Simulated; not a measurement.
## Nudged elastic band run: CH$_{4}$NaSSi, charge +1

The input (input.yaml):

```yaml
crystal:
  periodic: [false, false, false]
  atoms:
    - { symbol: Na, position_ang: [2.694442, -0.950726, 0.022983] }
    - { symbol: C, position_ang: [0.616033, -0.929281, 1.285117] }
    - { symbol: S, position_ang: [-0.897133, -0.284463, 1.079504] }
    - { symbol: Si, position_ang: [-0.775546, 0.764485, -0.892473] }
    - { symbol: H, position_ang: [0.558514, -1.447581, 2.267053] }
    - { symbol: H, position_ang: [-1.065382, 2.202895, -0.635461] }
    - { symbol: H, position_ang: [0.637693, 0.533862, -1.336503] }
    - { symbol: H, position_ang: [-1.768612, 0.110799, -1.79022] }
total_charge: 1
basis:
  gaussian: { orbitals: cc-pVDZ }
hamiltonian:
  xc: pbe0
neb:
  order_check: false
  images: 7
  f_tol: 0.05
  max_iterations: 55
  initial_path: idpp
  final_atoms:
    - { symbol: Na, position_ang: [2.09267051, -2.19301528, 2.64168465] }
    - { symbol: C, position_ang: [1.06552604, -0.86430675, 0.89060685] }
    - { symbol: S, position_ang: [-0.50836027, -0.36607152, 0.97257764] }
    - { symbol: Si, position_ang: [-0.99469513, 0.8338881, -0.88083437] }
    - { symbol: H, position_ang: [1.56108506, -0.51723307, -0.0382835] }
    - { symbol: H, position_ang: [-1.39968695, 2.1804913, -0.3894542] }
    - { symbol: H, position_ang: [0.28641019, 0.82740143, -1.64435522] }
    - { symbol: H, position_ang: [-2.10294045, 0.09883579, -1.55194184] }
```

Command:

```bash
$ dft run input.yaml --threads 1 --pin off --max-ram 2048MiB --backend cpu --events-out ev --progress --plain --runs-dir out
```

Output, in part (warnings, iteration lines):

```
NEB end point (image 0): max|allowed force component| = 1.401e-2 eV/Å (the criterion of neb.relax_end_points is 1.000e-2)
NEB end point (image 8): max|allowed force component| = 1.232e-2 eV/Å (the criterion of neb.relax_end_points is 1.000e-2)
NEB iter   1: max|band force component| = 2.267e0 eV/Å  barrier→ = 1.4880 eV  barrier← = 1.5521 eV  Δτ_max = 0.2000 Å  (240 SCF iters)
NEB iter   2: max|band force component| = 1.140e0 eV/Å  barrier→ = 1.3092 eV  barrier← = 1.3733 eV  Δτ_max = 0.1432 Å  (214 SCF iters)
NEB iter   3: max|band force component| = 7.494e-1 eV/Å  barrier→ = 1.1515 eV  barrier← = 1.2156 eV  CI = image 4  Δτ_max = 0.1820 Å  (211 SCF iters)
NEB iter   4: max|band force component| = 1.005e0 eV/Å  barrier→ = 1.3800 eV  barrier← = 1.4441 eV  CI = image 4  Δτ_max = 0.0676 Å  (214 SCF iters)
NEB iter   5: max|band force component| = 9.009e-1 eV/Å  barrier→ = 1.3592 eV  barrier← = 1.4233 eV  CI = image 4  Δτ_max = 0.0918 Å  (208 SCF iters)
NEB iter   6: max|band force component| = 6.798e-1 eV/Å  barrier→ = 1.3355 eV  barrier← = 1.3996 eV  CI = image 4  Δτ_max = 0.1184 Å  (210 SCF iters)
NEB iter   7: max|band force component| = 2.832e-1 eV/Å  barrier→ = 1.3214 eV  barrier← = 1.3855 eV  CI = image 4  Δτ_max = 0.0587 Å  (212 SCF iters)
NEB iter   8: max|band force component| = 9.639e-2 eV/Å  barrier→ = 1.3096 eV  barrier← = 1.3737 eV  CI = image 4  Δτ_max = 0.0588 Å  (209 SCF iters)
NEB iter   9: max|band force component| = 2.113e-1 eV/Å  barrier→ = 1.2999 eV  barrier← = 1.3640 eV  CI = image 4  Δτ_max = 0.0295 Å  (210 SCF iters)
NEB iter  10: max|band force component| = 2.277e-1 eV/Å  barrier→ = 1.2953 eV  barrier← = 1.3594 eV  CI = image 4  Δτ_max = 0.0295 Å  (203 SCF iters)
NEB iter  11: max|band force component| = 2.216e-1 eV/Å  barrier→ = 1.2908 eV  barrier← = 1.3549 eV  CI = image 4  Δτ_max = 0.0590 Å  (204 SCF iters)
NEB iter  12: max|band force component| = 1.848e-1 eV/Å  barrier→ = 1.2815 eV  barrier← = 1.3456 eV  CI = image 4  Δτ_max = 0.1049 Å  (203 SCF iters)
NEB iter  13: max|band force component| = 2.722e-1 eV/Å  barrier→ = 1.2670 eV  barrier← = 1.3311 eV  CI = image 4  Δτ_max = 0.0524 Å  (205 SCF iters)
NEB iter  14: max|band force component| = 2.379e-1 eV/Å  barrier→ = 1.2620 eV  barrier← = 1.3261 eV  CI = image 4  Δτ_max = 0.0525 Å  (215 SCF iters)
NEB iter  15: max|band force component| = 1.637e-1 eV/Å  barrier→ = 1.2550 eV  barrier← = 1.3191 eV  CI = image 4  Δτ_max = 0.0524 Å  (209 SCF iters)
NEB iter  16: max|band force component| = 1.531e-1 eV/Å  barrier→ = 1.2450 eV  barrier← = 1.3091 eV  CI = image 4  Δτ_max = 0.0524 Å  (197 SCF iters)
NEB iter  17: max|band force component| = 1.606e-1 eV/Å  barrier→ = 1.2337 eV  barrier← = 1.2978 eV  CI = image 4  Δτ_max = 0.0263 Å  (208 SCF iters)
NEB iter  18: max|band force component| = 1.645e-1 eV/Å  barrier→ = 1.2278 eV  barrier← = 1.2919 eV  CI = image 4  Δτ_max = 0.0525 Å  (210 SCF iters)
NEB iter  19: max|band force component| = 1.741e-1 eV/Å  barrier→ = 1.2151 eV  barrier← = 1.2792 eV  CI = image 4  Δτ_max = 0.0525 Å  (210 SCF iters)
NEB iter  20: max|band force component| = 1.847e-1 eV/Å  barrier→ = 1.2019 eV  barrier← = 1.2660 eV  CI = image 4  Δτ_max = 0.1050 Å  (211 SCF iters)
NEB iter  21: max|band force component| = 2.043e-1 eV/Å  barrier→ = 1.1753 eV  barrier← = 1.2394 eV  CI = image 4  Δτ_max = 0.1051 Å  (208 SCF iters)
NEB iter  22: max|band force component| = 2.213e-1 eV/Å  barrier→ = 1.1511 eV  barrier← = 1.2152 eV  CI = image 4  Δτ_max = 0.1045 Å  (206 SCF iters)
NEB iter  23: max|band force component| = 2.882e-1 eV/Å  barrier→ = 1.1445 eV  barrier← = 1.2086 eV  CI = image 4  Δτ_max = 0.1042 Å  (209 SCF iters)
NEB iter  24: max|band force component| = 3.752e-1 eV/Å  barrier→ = 1.1617 eV  barrier← = 1.2258 eV  CI = image 4  Δτ_max = 0.0523 Å  (209 SCF iters)
NEB iter  25: max|band force component| = 4.788e-1 eV/Å  barrier→ = 1.1439 eV  barrier← = 1.2080 eV  CI = image 4  Δτ_max = 0.0263 Å  (210 SCF iters)
NEB iter  26: max|band force component| = 4.433e-1 eV/Å  barrier→ = 1.1452 eV  barrier← = 1.2093 eV  CI = image 4  Δτ_max = 0.0524 Å  (198 SCF iters)
NEB iter  27: max|band force component| = 3.869e-1 eV/Å  barrier→ = 1.1366 eV  barrier← = 1.2007 eV  CI = image 4  Δτ_max = 0.1047 Å  (202 SCF iters)
NEB iter  28: max|band force component| = 4.865e-1 eV/Å  barrier→ = 1.1009 eV  barrier← = 1.1650 eV  CI = image 4  Δτ_max = 0.0523 Å  (194 SCF iters)
NEB iter  29: max|band force component| = 6.206e-1 eV/Å  barrier→ = 1.0715 eV  barrier← = 1.1356 eV  CI = image 4  Δτ_max = 0.1053 Å  (189 SCF iters)
NEB iter  30: max|band force component| = 7.022e-1 eV/Å  barrier→ = 1.0397 eV  barrier← = 1.1038 eV  CI = image 4  Δτ_max = 0.1986 Å  (208 SCF iters)
NEB iter  31: max|band force component| = 9.136e-1 eV/Å  barrier→ = 1.0382 eV  barrier← = 1.1024 eV  CI = image 4  Δτ_max = 0.2000 Å  (203 SCF iters)
NEB iter  32: max|band force component| = 2.176e-1 eV/Å  barrier→ = 1.1056 eV  barrier← = 1.1697 eV  CI = image 4  Δτ_max = 0.1993 Å  (203 SCF iters)
NEB iter  33: max|band force component| = 7.579e-1 eV/Å  barrier→ = 1.1118 eV  barrier← = 1.1759 eV  CI = image 4  Δτ_max = 0.0999 Å  (206 SCF iters)
NEB iter  34: max|band force component| = 4.675e-1 eV/Å  barrier→ = 1.1272 eV  barrier← = 1.1913 eV  CI = image 4  Δτ_max = 0.2000 Å  (206 SCF iters)
NEB iter  35: max|band force component| = 8.999e-1 eV/Å  barrier→ = 1.0094 eV  barrier← = 1.0735 eV  CI = image 4  Δτ_max = 0.1017 Å  (207 SCF iters)
NEB iter  36: max|band force component| = 7.275e-1 eV/Å  barrier→ = 1.0203 eV  barrier← = 1.0844 eV  CI = image 4  Δτ_max = 0.1995 Å  (203 SCF iters)
NEB iter  37: max|band force component| = 1.061e0 eV/Å  barrier→ = 0.9931 eV  barrier← = 1.0572 eV  CI = image 4  Δτ_max = 0.1975 Å  (204 SCF iters)
NEB iter  38: max|band force component| = 2.292e-1 eV/Å  barrier→ = 1.1163 eV  barrier← = 1.1804 eV  CI = image 4  Δτ_max = 0.0946 Å  (202 SCF iters)
NEB iter  39: max|band force component| = 6.133e-1 eV/Å  barrier→ = 1.0895 eV  barrier← = 1.1536 eV  CI = image 4  Δτ_max = 0.2000 Å  (198 SCF iters)
NEB iter  40: max|band force component| = 2.931e-1 eV/Å  barrier→ = 1.0796 eV  barrier← = 1.1437 eV  CI = image 4  Δτ_max = 0.2000 Å  (208 SCF iters)
NEB iter  41: max|band force component| = 1.088e0 eV/Å  barrier→ = 1.0857 eV  barrier← = 1.1499 eV  CI = image 4  Δτ_max = 0.1003 Å  (208 SCF iters)
NEB iter  42: max|band force component| = 5.452e-1 eV/Å  barrier→ = 1.0795 eV  barrier← = 1.1436 eV  CI = image 4  Δτ_max = 0.1860 Å  (204 SCF iters)
NEB iter  43: max|band force component| = 9.011e-1 eV/Å  barrier→ = 1.0199 eV  barrier← = 1.0840 eV  CI = image 5  Δτ_max = 0.2000 Å  (211 SCF iters)
NEB iter  44: max|band force component| = 1.415e0 eV/Å  barrier→ = 1.0134 eV  barrier← = 1.0775 eV  CI = image 5  Δτ_max = 0.1024 Å  (214 SCF iters)
NEB iter  45: max|band force component| = 1.690e0 eV/Å  barrier→ = 1.0212 eV  barrier← = 1.0853 eV  CI = image 5  Δτ_max = 0.0503 Å  (206 SCF iters)
NEB iter  46: max|band force component| = 1.017e0 eV/Å  barrier→ = 1.0360 eV  barrier← = 1.1001 eV  CI = image 5  Δτ_max = 0.0500 Å  (204 SCF iters)
NEB iter  47: max|band force component| = 8.359e-1 eV/Å  barrier→ = 1.0378 eV  barrier← = 1.1019 eV  CI = image 5  Δτ_max = 0.0501 Å  (204 SCF iters)
NEB iter  48: max|band force component| = 3.514e-1 eV/Å  barrier→ = 1.0390 eV  barrier← = 1.1032 eV  CI = image 5  Δτ_max = 0.1006 Å  (197 SCF iters)
NEB iter  49: max|band force component| = 2.865e-1 eV/Å  barrier→ = 1.0323 eV  barrier← = 1.0964 eV  CI = image 5  Δτ_max = 0.1004 Å  (204 SCF iters)
NEB iter  50: max|band force component| = 5.227e-1 eV/Å  barrier→ = 1.0199 eV  barrier← = 1.0840 eV  CI = image 5  Δτ_max = 0.0503 Å  (207 SCF iters)
NEB iter  51: max|band force component| = 5.553e-1 eV/Å  barrier→ = 1.0135 eV  barrier← = 1.0776 eV  CI = image 5  Δτ_max = 0.0250 Å  (207 SCF iters)
NEB iter  52: max|band force component| = 4.590e-1 eV/Å  barrier→ = 1.0109 eV  barrier← = 1.0750 eV  CI = image 5  Δτ_max = 0.0501 Å  (197 SCF iters)
NEB iter  53: max|band force component| = 5.883e-1 eV/Å  barrier→ = 1.0077 eV  barrier← = 1.0718 eV  CI = image 5  Δτ_max = 0.0500 Å  (208 SCF iters)
NEB iter  54: max|band force component| = 8.298e-1 eV/Å  barrier→ = 1.0048 eV  barrier← = 1.0689 eV  CI = image 5  Δτ_max = 0.1015 Å  (205 SCF iters)
NEB iter  55: max|band force component| = 1.188e0 eV/Å  barrier→ = 1.0028 eV  barrier← = 1.0669 eV  CI = image 5  Δτ_max = 0.0497 Å  (207 SCF iters)
Error: NEB band did not converge after 55 iterations: max|band force component| = 1.19e0 eV/Å (threshold 5.0e-2); raise `neb.max_iterations` in a new run, which can start from the last band evaluated (`neb.initial_path`, with `crystal.atoms` and `neb.final_atoms` set to its first and last images), …
```

The run ended unconverged. The band didn't meet its force threshold, so its energies are provisional: the largest band force was still 1.19 eV/Å, and over the last iterations the top stayed at 1.01 eV. Neighbouring images lie up to 1.8 Å apart, so the band is torn or far too coarse. Inner images lie below an end point, which means an intermediate or an end that isn't the lowest structure nearby. Limits of this set-up: the dipole of an ion depends on the origin.

Final band (atoms are numbered from 1 in the order of the input):

```tsv
image	path coordinate (Å)	energy (kJ/mol)	dihedral Na1–C2–S3–Si4 (°)
0	0.00	0.0	0
1	1.57	2.3	1
2	3.14	50.7	-58
3	4.71	74.7	-97
4	6.40	-16.0	-113
5	8.18	96.8	-125
6	9.27	36.5	-126
7	10.37	0.7	-159
8	11.46	-6.2	180
```

Run time: 29 min on 1 thread of Intel(R) Xeon(R) Platinum 8375C CPU @ 2.90GHz (Ice Lake), on a shared host, peak memory 0.2 GiB.
